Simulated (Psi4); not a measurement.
CH7AlO2S (SMILES S.[CH3][Al]([OH])[OH]), singlet, geometry from GFN2-xTB (such geometries of metal compounds can be far from the true shape); Psi4 with PBE/def2-SVPD.

The Psi4 input:
```
memory 2 GB

molecule mol {
0 1
  Al    0.540577    0.489267    0.111283
  C     1.733009   -0.220297   -1.322039
  H     2.046385   -1.251766   -1.159469
  H     2.647699    0.370925   -1.379405
  H     1.279076   -0.172776   -2.312055
  O     0.742184   -0.083565    1.659820
  H     1.056069   -0.268994    2.530843
  O    -0.367836    1.849374   -0.143331
  H    -0.759270    2.657755   -0.432459
  S    -1.490820   -1.126209   -0.261494
  H    -0.873864   -2.017248    0.503464
  H    -1.963307   -0.463706    0.786624
}

set basis def2-svpd
set reference rks

energy('pbe')
print_variables()
```

What the program printed (banner, timings and long lists left out):

```
   => Loading Basis Set <=

    Name: DEF2-SVPD
    Role: ORBITAL
    Keyword: BASIS

         ---------------------------------------------------------
                                   SCF
               by Justin Turney, Rob Parrish, Andy Simmonett
                          and Daniel G. A. Smith
                              RKS Reference
         ---------------------------------------------------------

  ==> Geometry <==

    Molecular point group: c1
    Full point group: C1

    Geometry (in Angstrom), charge = 0, multiplicity = 1:

       Center              X                  Y                   Z               Mass
    ------------   -----------------  -----------------  -----------------  -----------------
         AL           0.566355436868     0.474361609868     0.097102541820    26.981538530000
         C            1.758787436868    -0.235202390132    -1.336219458180    12.000000000000
         H            2.072163436868    -1.266671390132    -1.173649458180     1.007825032230
         H            2.673477436868     0.356019609868    -1.393585458180     1.007825032230
         H            1.304854436868    -0.187681390132    -2.326235458180     1.007825032230
         O            0.767962436868    -0.098470390132     1.645639541820    15.994914619570
         H            1.081847436868    -0.283899390132     2.516662541820     1.007825032230
         O           -0.342057563132     1.834468609868    -0.157511458180    15.994914619570
         H           -0.733491563132     2.642849609868    -0.446639458180     1.007825032230
         S           -1.465041563132    -1.141114390132    -0.275674458180    31.972071174400
         H           -0.848085563132    -2.032153390132     0.489283541820     1.007825032230
         H           -1.937528563132    -0.478611390132     0.772443541820     1.007825032230

  Running in c1 symmetry.

  Rotational constants: A =      0.09978  B =      0.06611  C =      0.06342 [cm^-1]
  Rotational constants: A =   2991.41363  B =   1981.92903  C =   1901.30122 [MHz]
  Nuclear repulsion =  295.125843553903053

  Charge       = 0
  Multiplicity = 1
  Electrons    = 58
  Nalpha       = 29
  Nbeta        = 29

  ==> Algorithm <==

  SCF Algorithm Type is DF.
  DIIS enabled.
  MOM disabled.
  Fractional occupation disabled.
  Guess Type is SAD.
  Energy threshold   = 1.00e-06
  Density threshold  = 1.00e-06
  Integral threshold = 1.00e-12

  ==> Primary Basis <==

  Basis Set: DEF2-SVPD
    Blend: DEF2-SVPD
[...]
   @DF-RKS iter   6:  -832.64567977755678   -4.31581e-03   2.26662e-04 ADIIS/DIIS
   @DF-RKS iter   7:  -832.64638830375065   -7.08526e-04   5.84594e-05 DIIS
   @DF-RKS iter   8:  -832.64643582445956   -4.75207e-05   2.49708e-05 DIIS
   @DF-RKS iter   9:  -832.64644188982595   -6.06537e-06   9.56121e-06 DIIS
   @DF-RKS iter  10:  -832.64644319471347   -1.30489e-06   1.18114e-06 DIIS
   @DF-RKS iter  11:  -832.64644321565356   -2.09401e-08   3.95556e-07 DIIS
  Energy and wave function converged.

  ==> Post-Iterations <==

   Electrons on quadrature grid:
      Ntotal   =   58.0000201740 ; deviation = 2.017e-05

    Orbital Energies [Eh]
    ---------------------

    Doubly Occupied:

[...]
    Virtual:

[...]
    Final Occupation by Irrep:
              A
    DOCC [    29 ]
    NA   [    29 ]
    NB   [    29 ]

  @DF-RKS Final Energy:  -832.64644321565356

   => Energetics <=

    Nuclear Repulsion Energy =            295.1258435539030529
    One-Electron Energy =               -1738.2643792151859543
    Two-Electron Energy =                 679.5633694167187286
    DFT Exchange-Correlation Energy =     -69.0712769710893042
    Empirical Dispersion Energy =           0.0000000000000000
    VV10 Nonlocal Energy =                  0.0000000000000000
    Total Energy =                       -832.6464432156535622

Computation Completed

Properties will be evaluated at   0.000000,   0.000000,   0.000000 [a0]

Properties computed using the SCF density matrix

 Multipole Moments:

 ------------------------------------------------------------------------------------
     Multipole            Electronic (a.u.)      Nuclear  (a.u.)        Total (a.u.)
 ------------------------------------------------------------------------------------

 L = 1.  Multiply by 2.5417464519 to convert [e a0] to [Debye]
 Dipole X            :         -3.3643307            2.8254360           -0.5388948
 Dipole Y            :          1.3574016           -1.6336789           -0.2762773
 Dipole Z            :          1.9894251           -1.5542441            0.4351810
 Magnitude           :                                                    0.7457340

 ------------------------------------------------------------------------------------

  Variable Map:
  ----------------------------------------------------------------------------
[...]
  Array Variable Map:
  ----------------------------------------------------------------------------
[...]
[...]
```
